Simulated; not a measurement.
These are the eigenvalues of the occupied orbitals of an atom or ion with whole-number occupations (eV). Calculated with a radial shooting solver on a logarithmic mesh with Libxc functionals: scalar-relativistic Kohn-Sham, r2SCAN, spin-polarised, spherical densities, finite nucleus; meta-GGA in the generalised Kohn-Sham scheme; Fermi nuclear charge, rms radius of each element as measured or else 0.836 A^(1/3) + 0.57 fm.

orbital  eigenvalue
1s down   -150107.1
1s up     -150107.1
2s up     -29294.89
2s down   -29294.86
2p up     -23318.75
2p down   -23318.72
3s up     -7654.930
3s down   -7654.710
3p up     -6029.536
3p down   -6029.297
3d up     -4836.722
3d down   -4836.521
4s up     -2077.197
4s down   -2077.082
4p up     -1547.378
4p down   -1547.311
4d up     -1090.467
4d down   -1090.375
4f up     -635.1661
4f down   -634.9706
5s up     -489.8676
5s down   -489.2420
5p up     -320.1247
5p down   -319.3089
5d up     -161.7611
5d down   -160.8454
6s up      -75.6967
6s down    -74.7942
6p up      -36.3483
6p down    -35.1622
5f up      -17.2881
5f down    -16.2623
6d up       -7.1743

Which element is it, and in what charge state? The configuration may be excited. Open shells, if any, are filled with parallel spins first.

Answer. Z = 102, nobelium, charge +1: No+ in [Rn] 5f13 6d2. The list shows which subshells hold electrons but not how many an open one holds; the 1s level, -5516.3 hartree, gives Z - s = 105.0 by -(Z - s)^2/2, which with screening and relativity narrows Z to a few neighbours, and the depths of the outer levels then fix element, charge and occupations together.

Timing: the run behind this took 0.32 s of wall time on one thread of Arm Neoverse V2. The host was shared with other jobs, which can slow a run.
